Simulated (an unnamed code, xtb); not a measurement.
One start relaxed at several levels (xtb for GFN2-xTB, else the unnamed code in def2-TZVP; the unnamed code runs restricted): C4B2, start arrangement: planar triangle, atoms in the order C-B-C-C-B-C.

```xyz
6

C      0.9765    -1.3551     0.8497
B      0.8909    -0.1616    -0.2457
C      0.8053     1.0318    -1.3412
C     -0.4921     0.6782    -0.4238
B     -1.7740     0.3219     0.4893
C     -0.4064    -0.5152     0.6716
```
Charge 0, spin multiplicity 1.

Bonds are judged by distance (1.2 times the sum of covalent radii, 1.32 for bridging hydrogen, 1.5 where pieces are held stiffly; atoms across a flat four-ring of two O, N, S or halogen bridges, and doubly bridged s-block atoms, are not joined).

```csv
level,first stationary point,lowering from it (kcal/mol),final structure,point group,B–B bonds (Å),B–C bonds (Å),C–C bonds (Å),lowest mode (cm⁻¹),"rough cost (core-s, shared machine)"
GFN2-xTB,minimum,0.0,"planar, 6 bonds (2 B with 2 neighbours, 4 C with 2 neighbours) B1=C=C=BC#C1",D2h,-,1.440,1.276,197,-
PBE0-D3(BJ),minimum,0.0,"planar, 9 bonds (1 B with 3 neighbours, 1 B with 5 neighbours, 2 C with 2 neighbours, 2 C with 3 neighbours)",C2v,1.752,1.444 to 1.665,1.308,240,200
```

The multiplicity was held at 1; other spin states were not compared, and one may lie lower.
